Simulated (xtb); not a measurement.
OZn (SMILES [O]=[Zn]), singlet, from a rough starting geometry (GFN-xTB shapes and energies of metal compounds can be far from the true ones).

xtb was given this input:
```
$ xtb mol.xyz --gfn 2 --opt vtight --json

# file mol.xyz
2

Zn     0.04534266    -0.01298244    -0.79832115
O     -0.05175796     0.04996559     0.78074239
```

### Question
Estimate the HOMO-LUMO gap that GFN2-xTB run with xtb returns for this input.

### Answer
2.42 eV

### Question
Predict the total energy at the end of the optimisation from GFN2-xTB.

### Answer
-4.5311 Eh

### Question
What dipole moment does GFN2-xTB give?

### Answer
4.70 D
